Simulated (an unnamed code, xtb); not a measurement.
**Relative energy of two isomers of C3H11GeN**

We compare a, `C[NH][GeH]([CH3])[CH3]`, a singlet, with b, `C[CH2][Ge@H]([CH3])[NH2]`, a singlet. Both are isolated molecules in the gas phase, relaxed with PBE0-D3(BJ)/def2-SVP; the shapes shown needn't be the lowest conformers.

a (Å):

| atom | x (Å) | y (Å) | z (Å) |
| --- | --- | --- | --- |
| C | -0.8110 | 0.0971 | 1.8927 |
| C | 0.8184 | -3.0925 | 0.9070 |
| C | -1.0189 | -2.5135 | -1.6608 |
| Ge | -0.0312 | -1.7070 | -0.1882 |
| N | -1.2317 | -0.6740 | 0.7490 |
| H | -0.5993 | -0.4903 | 2.8113 |
| H | -1.5673 | 0.8555 | 2.1597 |
| H | 0.1114 | 0.6513 | 1.6508 |
| H | -2.1378 | -1.1116 | 0.8845 |
| H | 1.0569 | -0.7314 | -0.6935 |
| H | 0.0683 | -3.8115 | 1.2697 |
| H | 1.3209 | -2.6473 | 1.7786 |
| H | 1.5713 | -3.6419 | 0.3213 |
| H | -1.7875 | -3.2016 | -1.2767 |
| H | -0.3434 | -3.0872 | -2.3122 |
| H | -1.5128 | -1.7372 | -2.2623 |

b (Å):

```yaml
atoms:
  - { symbol: C, position_ang: [1.3203, -1.3586, -1.0530] }
  - { symbol: C, position_ang: [1.1404, -1.5925, 0.4419] }
  - { symbol: C, position_ang: [-0.8205, -2.5355, 2.8288] }
  - { symbol: Ge, position_ang: [-0.7037, -1.9787, 0.9659] }
  - { symbol: N, position_ang: [-1.2550, -3.4163, -0.0555] }
  - { symbol: H, position_ang: [2.3685, -1.1378, -1.3117] }
  - { symbol: H, position_ang: [1.0252, -2.2465, -1.6347] }
  - { symbol: H, position_ang: [0.7122, -0.5115, -1.4103] }
  - { symbol: H, position_ang: [1.7536, -2.4449, 0.7780] }
  - { symbol: H, position_ang: [1.4787, -0.7155, 1.0191] }
  - { symbol: H, position_ang: [-1.5728, -0.7062, 0.7418] }
  - { symbol: H, position_ang: [-1.8607, -2.7503, 3.1155] }
  - { symbol: H, position_ang: [-0.2211, -3.4446, 2.9834] }
  - { symbol: H, position_ang: [-0.4399, -1.7454, 3.4927] }
  - { symbol: H, position_ang: [-2.1489, -3.8047, 0.2362] }
  - { symbol: H, position_ang: [-1.3236, -3.2156, -1.0504] }
```

Which of the two would you expect CCSD(T)/def2-SVP + ΔMP2/def2-TZVPP electronic energies to favour?

Structure b; the calculation gives E(b) − E(a) = −7.9 kcal/mol.

How the difference moves with the method:

| level | geometry | E(b) − E(a) (kcal/mol) | departure from the last row (kcal/mol) | job, with rough time for the two |
| --- | --- | --- | --- | --- |
| GFN2-xTB | GFN2-xTB | −1.8 | +6.1 | optimisation |
| HF/STO-3G | GFN2-xTB | 0.0 | +7.9 | single point, 0.4 s |
| r2SCAN-D4/def2-SVP | GFN2-xTB | −6.3 | +1.5 | single point, 4.3 s |
| PBE0-D3(BJ)/def2-SVP | PBE0-D3(BJ)/def2-SVP | −6.1 | +1.7 | optimisation, 49 s |
| HF/def2-SVP | PBE0-D3(BJ)/def2-SVP | −5.1 | +2.8 | part of the CCSD(T) run |
| MP2/def2-SVP | PBE0-D3(BJ)/def2-SVP | −7.1 | +0.8 | part of the CCSD(T) run |
| CCSD(T)/def2-SVP | PBE0-D3(BJ)/def2-SVP | −6.5 | +1.3 | single point |
| CCSD(T)/def2-SVP + ΔMP2/def2-TZVPP | PBE0-D3(BJ)/def2-SVP | −7.9 |  | single point, 80 s |

As drawn, b has 1 C–C, 1 N–H in place of 1 C–N, 1 C–H.

HF/STO-3G finds them nearly level. The largest departure from CCSD(T)/def2-SVP + ΔMP2/def2-TZVPP is that of HF/STO-3G, 7.9 kcal/mol. The last row adds to CCSD(T) the change of the MP2 difference between the two basis sets, here −1.3 kcal/mol.

With thermal terms from frequencies at re-optimised GFN2-xTB minima (ideal gas, soft modes damped towards free rotors, one conformer each, 298.15 K, 1 atm): on the last row, ΔE + ΔZPE = −7.7, ΔH = −7.7, ΔG = −7.4 kcal/mol.

The correlated steps freeze 13 core orbitals; the filled d shell of Ge is correlated, in a basis made for valence electrons. Mirror images aren't counted in ΔG. Codes used: unnamed code, xtb 6.7.1; the last row on 4 threads of Arm Neoverse V1 on a shared host.
